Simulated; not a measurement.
Consider the redistribution: `CB(C)[SiH2]N` + `CC(=O)[SiH3]` → `CC(=O)[SiH2]N` + `CB(C)[SiH3]`.

Program: an electronic-structure code. Geometries: PBE0-D4/def2-TZVP. ΔE: electronic, gas phase. CCSD(T)/CBS adds triple-zeta CCSD(T) − MP2 to the extrapolated MP2 energy (def2 sets, frozen cores). Functionals use def2-TZVPP. One conformer a species, not always the lowest.

```json
{"level": "ωB97X-V", "ΔE (kJ/mol)": "-18.0"}
{"level": "r2SCAN", "ΔE (kJ/mol)": "-18.2"}
{"level": "CCSD/def2-TZVPP", "ΔE (kJ/mol)": "-18.0"}
{"level": "CCSD/CBS(def2)", "ΔE (kJ/mol)": "-17.9"}
```

Problem. What does CCSD(T)/CBS give? (Estimate.)

Solution. Computed: -17.6 kJ/mol. The listed levels differ from it by -0.4, -0.6, -0.4, -0.3 kJ/mol.

Largest T1 diagnostic among the species: 0.015.

CCSD(T)/CBS has its own doubt, a few kJ/mol and more with outer-core shells, so smaller differences from it don't rank the levels.

Wall times of runs on species here: CCSD(T)/def2-TZVPP single point (4 runs), 30 s to 7.3 min each. They ran on 2 to 4 threads of Arm Neoverse V2 or Intel Xeon 6975P-C (where recorded). Some shared hosts; development build.
